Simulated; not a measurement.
A nudged elastic band was laid between two geometries of ClF2HSi + H2O (8 atoms, charge 0, multiplicity 1).

All numbers below come from an electronic-structure code, UKS B3LYP-D4/cc-pVDZ.

```yaml
movable_images: 5
climbing_image: yes
spring: 5.0 eV/Å²
optimiser: quadratic models (default)
start_path: through a guess of the saddle point
force_threshold: 0.05 eV/Å
iteration_limit: 60
end_points: relaxed
```

First end point:

```xyz
8
Properties=species:S:1:pos:R:3
Si -0.359 -0.755 -0.530
Cl 1.692 -0.743 -0.863
F -0.845 -2.182 -1.175
F -0.682 -0.957 1.066
H -1.141 0.281 -1.214
H 1.133 1.647 0.570
O 0.175 1.500 0.616
H 0.027 1.209 1.530
```

Last end point:

```xyz
8
Properties=species:S:1:pos:R:3
Si -0.940 -0.556 -0.132
Cl 2.583 1.703 -0.976
F -0.864 -2.173 0.071
F -2.353 -0.091 0.539
H -0.869 -0.187 -1.551
H 1.691 1.101 -0.228
O 0.332 0.177 0.661
H 0.419 0.027 1.615
```

Q: What changes between the two ends?

A: Bonds broken: Si1–Cl2, H6–O7. Bonds formed: Si1–O7, Cl2–H6. ClF2HSi + H2O becomes ClH + F2H2OSi.

Q: What energy profile does the band end with?

A: It converged. The highest image is number 2 of 0 to 6, 0.79 eV above the first end and 0.84 eV above the last; the last end lies 0.05 eV below the first. A vibrational analysis at the climbing image gives one clearly imaginary mode, 467i cm⁻¹: a first-order saddle point. The orbitals stay closed-shell, which can raise the energy where a bond breaks towards radicals; this wasn't checked here.

| image | path coordinate (Å) | energy (eV) | Si1–Cl2 (Å) | H6–O7 (Å) | Si1–O7 (Å) |
| --- | --- | --- | --- | --- | --- |
| 0 | 0.00 | 0.00 | 2.08 | 0.97 | 2.59 |
| 1 | 1.35 | 0.47 | 2.18 | 0.98 | 2.10 |
| 2 | 2.70 | 0.79 | 2.58 | 1.12 | 1.80 |
| 3 | 3.43 | 0.13 | 3.15 | 1.67 | 1.69 |
| 4 | 4.17 | -0.03 | 3.79 | 1.89 | 1.67 |
| 5 | 4.90 | -0.05 | 4.12 | 1.87 | 1.67 |
| 6 | 5.64 | -0.05 | 4.27 | 1.87 | 1.67 |

Q: What is the geometry of the highest image?

A: 
```xyz
8
Properties=species:S:1:pos:R:3
Si -0.573 -0.364 -0.282
Cl 1.660 0.269 -1.414
F 0.008 -1.880 -0.158
F -1.827 -0.443 0.789
H -1.193 0.117 -1.518
H 1.264 0.805 0.122
O 0.334 0.806 0.747
H 0.327 0.688 1.714
```

Q: What are the harmonic wavenumbers there?

A: 467i, 114, 192, 281, 303, 363, 439, 529, 679, 751, 813, 872, 893, 997, 1074, 1902, 2351, 3717 cm⁻¹.

Run time: 4.6 min on 2 threads of Arm Neoverse V2 (shared host), peak memory 0.29 GiB.
